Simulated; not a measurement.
Input:

Input:
```yaml
crystal:
  periodic: [false, false, false]
  atoms:
    - {symbol: Si, position_ang: [-1.50778772, 0.13774757, 0.35054881]}
    - {symbol: As, position_ang: [0.78599117, -0.10273817, -0.21715900]}
    - {symbol: H, position_ang: [-2.31214413, -0.74463328, -0.52616254]}
    - {symbol: H, position_ang: [-1.95116584, 1.54029198, 0.15906993]}
    - {symbol: H, position_ang: [-1.74116208, -0.24603510, 1.76427665]}
    - {symbol: H, position_ang: [1.17579141, 0.91227013, 0.86137954]}
basis:
  gaussian:
    orbitals: def2-TZVPD
hamiltonian:
  xc: {name: r2SCAN}
total_charge: 1
```

Q: What final total energy does it print?

A: -2527.37565 Eh (r2SCAN/def2-TZVPD). The basis has 133 functions.

This state (charge 1, singlet) is run at the relaxed geometry of the species with charge 0 and multiplicity 2.
